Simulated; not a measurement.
Reaction (cleavage of the Si–Si bond): `N[SiH2][Si](N)(Cl)Cl` + `NCN` → `NCN[SiH2]N` + `N[SiH](Cl)Cl`

Calculated with an electronic-structure code (gas phase, PBE0-D4/def2-TZVP geometries, no zero-point term in ΔE). CBS: MP2 limit from def2 TZ/QZ plus the TZ coupled-cluster correction, frozen cores. Functionals use def2-TZVPP. B3LYP here is the variant with VWN-RPA as its local correlation; programs differ in this. One conformer a species, not always the lowest.

```tsv
level	ΔE (kcal/mol)	difference from CCSD(T)/CBS
PBE-D4	-11.2	5.0
r2SCAN-D4	-14.9	1.3
PBE0-D4	-12.8	3.4
B3LYP-D4	-14.7	1.5
ωB97X-V	-15.4	0.8
ωB97M-V	-16.8	-0.6
B2PLYP	-17.1	-0.9
PBE	-12.1	4.1
r2SCAN	-15.2	1.0
PBE0	-13.7	2.5
B3LYP	-16.3	-0.1
HF/def2-TZVPP	-19.9	-3.7
MP2/def2-TZVPP	-17.9	-1.7
SCS-MP2/def2-TZVPP	-18.2	-2.0
CCSD/def2-TZVPP	-16.9	-0.7
CCSD(T)/def2-TZVPP	-16.4	-0.2
HF/def2-QZVPP	-20.3	-4.1
MP2/def2-QZVPP	-17.9	-1.7
SCS-MP2/def2-QZVPP	-18.2	-2.0
HF/CBS(def2)	-20.3	-4.1
MP2/CBS(def2)	-17.7	-1.5
CCSD/CBS(def2)	-16.7	-0.5
CCSD(T)/CBS	-16.2	0
```

Largest T1 diagnostic among the species: 0.010.

The D4 term adds +1.6 kcal/mol with B3LYP and +0.9 kcal/mol with PBE0; it sums over pairs of atoms, weighted by their polarisabilities, and B3LYP, whose exchange is more repulsive, gets the larger term. In def2-TZVPP, CCSD(T) changes the Hartree–Fock value by +3.5 kcal/mol (the triples alone add +0.6 kcal/mol) and MP2 changes it by +2.0 kcal/mol.

CCSD(T)/CBS has its own doubt, a few kJ/mol and more with outer-core shells, so smaller differences from it don't rank the levels.

Wall-clock times of runs on species here (7 to 14 atoms): PBE-D4/def2-TZVPP single point (4 runs), 1.9 to 9.5 s each on 2 to 4 threads, plus one NVIDIA H100 GPU for one of the runs; PBE0-D4/def2-TZVP vibrational analysis (2 runs), 65 to 90 s each on 2 threads. They ran on various AMD EPYC and Arm Neoverse processors. The hosts and some GPUs were shared, and the program was a development build.
